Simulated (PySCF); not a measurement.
# How the method moves the HOMO and LUMO of CF3C(O)NHCH3

Species: CF3C(O)NHCH3, C₃H₄F₃NO.
Geometry (PBE0-D3(BJ)/def2-SVP, Å), atoms numbered from 1 in this order:
```xyz
12
C3H4F3NO angstrom
C     -1.9200   -0.0839    0.0031
N     -0.5490    0.3395    0.1154
C      0.4789   -0.4853   -0.1661
O      0.4023   -1.6382   -0.5207
C      1.8695    0.1539    0.0181
F      2.5054   -0.4243    1.0284
F      1.7934    1.4702    0.2822
F      2.5914    0.0008   -1.0806
H     -2.4607    0.5068   -0.7529
H     -1.9189   -1.1375   -0.3041
H     -2.4458    0.0061    0.9663
H     -0.3376    1.2920    0.3827
```

Basis pcSseg-1 throughout (PySCF), one geometry. One conformer (not necessarily the lowest) at the PBE0-D3(BJ)/def2-SVP geometry, without solvent, vibrations or thermal averaging.

Q: How do the orbital energies, the gap and the dipole change with the method?

A: 
```json
{"method": "PBE", "kind": "GGA", "HOMO (eV)": "-6.44", "LUMO (eV)": "-1.21", "gap (eV)": "5.23", "μ (D)": "4.08", "SCF cycles": "16"}
{"method": "BP86", "kind": "GGA", "HOMO (eV)": "-6.58", "LUMO (eV)": "-1.32", "gap (eV)": "5.26", "μ (D)": "4.12", "SCF cycles": "16"}
{"method": "LDA", "kind": "LDA", "HOMO (eV)": "-6.68", "LUMO (eV)": "-1.51", "gap (eV)": "5.17", "μ (D)": "4.23", "SCF cycles": "16"}
{"method": "B97-2", "kind": "global hybrid", "HOMO (eV)": "-7.88", "LUMO (eV)": "-0.30", "gap (eV)": "7.58", "μ (D)": "4.20", "SCF cycles": "15"}
{"method": "B3LYP", "kind": "global hybrid", "HOMO (eV)": "-7.88", "LUMO (eV)": "-0.46", "gap (eV)": "7.42", "μ (D)": "4.20", "SCF cycles": "15"}
{"method": "PBE0", "kind": "global hybrid", "HOMO (eV)": "-8.12", "LUMO (eV)": "-0.21", "gap (eV)": "7.91", "μ (D)": "4.21", "SCF cycles": "15"}
{"method": "mPW1PW91", "kind": "global hybrid", "HOMO (eV)": "-8.17", "LUMO (eV)": "-0.25", "gap (eV)": "7.92", "μ (D)": "4.23", "SCF cycles": "15"}
{"method": "HF", "kind": "Hartree–Fock", "HOMO (eV)": "-11.47", "LUMO (eV)": "3.97", "gap (eV)": "15.44", "μ (D)": "4.40", "SCF cycles": "12"}
```

The HOMO spans 5.03 eV, from PBE down to HF, and the gap runs from 5.17 eV (LDA) to 15.44 eV (HF). Over the methods PBE (0 %), BP86 (0 %), LDA (0 %), B97-2 (21 %), B3LYP (20 %), PBE0 (25 %), mPW1PW91 (25 %), HF (100 %), a straight line through the gap against the share of exact exchange rises by 1.02 eV for each 10 % (correlation coefficient 1.000). The dipole ranges from 4.08 D (PBE) to 4.40 D (HF). This basis has no diffuse functions.

The vertical ΔSCF ionisation energy at wB97X-D/def2-SVPD is 10.51 eV; −ε(HOMO) comes closest to it with HF (11.47 eV).

Time and hardware: 8 timed runs behind this (inputs of 12 atoms) needed 10 s to 1.7 min of wall time each (median 16 s), on one thread (processor not recorded). For example: HF/pcSseg-1 NMR shielding, 10 s; B3LYP/pcSseg-1 NMR shielding, 12 s; mPW1PW91/pcSseg-1 NMR shielding, 12 s; BP86/pcSseg-1 NMR shielding, 20 s; LDA/pcSseg-1 NMR shielding, 36 s; TDDFT wB97X-D/def2-SVPD, 1.7 min. This isn't a like-for-like benchmark.
